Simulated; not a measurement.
Ni, 28 electrons, occupied as [Ar] 3d8 4s2. Calculated with a radial shooting solver on a logarithmic mesh with Libxc functionals: Dirac Kohn-Sham, LDA (Slater exchange, Perdew-Wang correlation), spin-unpolarised, spherical densities, point nucleus; open shells are shared between the two j in proportion to 2j + 1.

Normalised radial functions P(r) = r R(r) (large component), r in bohr:

| r | 3p3/2 | 4p1/2 |
|---|---|---|
| 0.00276 | 0.0019 | 0.0004 |
| 0.003682 | 0.0032 | 0.0007 |
| 0.00491 | 0.0057 | 0.0012 |
| 0.006497 | 0.0096 | 0.0019 |
| 0.008666 | 0.0166 | 0.0032 |
| 0.01156 | 0.0283 | 0.0052 |
| 0.01542 | 0.0475 | 0.0085 |
| 0.02056 | 0.0785 | 0.0138 |
| 0.02742 | 0.1265 | 0.0219 |
| 0.03658 | 0.1976 | 0.0337 |
| 0.04878 | 0.2958 | 0.0498 |
| 0.06455 | 0.4144 | 0.0690 |
| 0.08609 | 0.5420 | 0.0891 |
| 0.1148 | 0.6325 | 0.1023 |
| 0.1531 | 0.6159 | 0.0970 |
| 0.2043 | 0.4161 | 0.0607 |
| 0.2724 | 0.0020 | -0.0102 |
| 0.3634 | -0.5464 | -0.0990 |
| 0.4846 | -1.0263 | -0.1653 |
| 0.6412 | -1.2167 | -0.1642 |
| 0.8552 | -1.0643 | -0.0758 |
| 1.141 | -0.7015 | 0.0802 |
| 1.521 | -0.3445 | 0.2572 |
| 2.029 | -0.1206 | 0.4066 |
| 2.706 | -0.0279 | 0.4911 |
| 3.61 | -0.0038 | 0.4896 |
| 4.814 | -0.0003 | 0.4046 |
| 6.37 | 0.0000 | 0.2742 |
| 8.496 | 0.0000 | 0.1444 |
| 11.33 | 0.0000 | 0.0576 |
| 15.11 | 0.0000 | 0.0166 |

3p3/2: eigenvalue -70.512 eV, 1 radial node at r = 0.273 bohr, <r> = 0.783 bohr, 90 % of the charge inside 1.21 bohr. 4p1/2 (empty): eigenvalue -1.376 eV, 2 radial nodes at r = 0.263, 0.994 bohr, <r> = 4.17 bohr, 90 % of the charge inside 6.71 bohr.

The run behind this needed 0.21 s of wall time on one thread (processor not recorded).
